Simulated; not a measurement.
Q: Excited configurations of the uranium ion U3+: one electron is placed in a higher orbital outside [Rn] 5f2. The ground configuration is [Rn] 5f3. All-electron calculation, scalar-relativistic Kohn-Sham, SCAN, spin-polarised, spherical densities, finite nucleus; open shells are filled with parallel spins first (spin-orbit coupling, left out, can overturn this in heavy ions); meta-GGA in the generalised Kohn-Sham scheme; Fermi nuclear charge, rms radius 5.8571 fm. Program: a radial shooting solver on a logarithmic mesh with Libxc functionals. Excitation = E - E(ground); binding = E(ion) - E, where the ion is the core of charge +4; n* = 4/sqrt(2 binding) in atomic units, and the quantum defect is n - n*.

| outer orbital | excitation (eV) | binding (eV) | n* | quantum defect | eigenvalue (eV) | <r> (bohr) |
|---|---|---|---|---|---|---|
| 6f | 19.925 | 13.259 | 4.052 | 1.948 | -11.289 | 4.665 |
| 7p | 12.435 | 20.750 | 3.239 | 3.761 | -18.550 | 3.886 |
| 7d | 18.931 | 14.254 | 3.908 | 3.092 | -12.584 | 5.223 |
| 7f | 24.548 | 8.637 | 5.021 | 1.979 | -7.561 | 8.077 |

Estimate the row for 6d.

A: excitation (eV) 4.808; binding (eV) 28.377; n* 2.770; quantum defect 3.230; eigenvalue (eV) -24.147; <r> (bohr) 2.446. The Delta-SCF ionisation energy is 33.185 eV (NIST Atomic Spectra Database: 37 eV, measured). Self-interaction in the functional shifts the binding energies and quantum defects, so they are the method's values and not measured ones. Open shells are spherical and high-spin; term and fine-structure splittings are not resolved. Spin-orbit splitting is averaged out at the scalar-relativistic level.

Run times: 7 timed runs behind this took 0.36 to 0.39 s of wall time each (median 0.37 s), on one thread (processor not recorded).
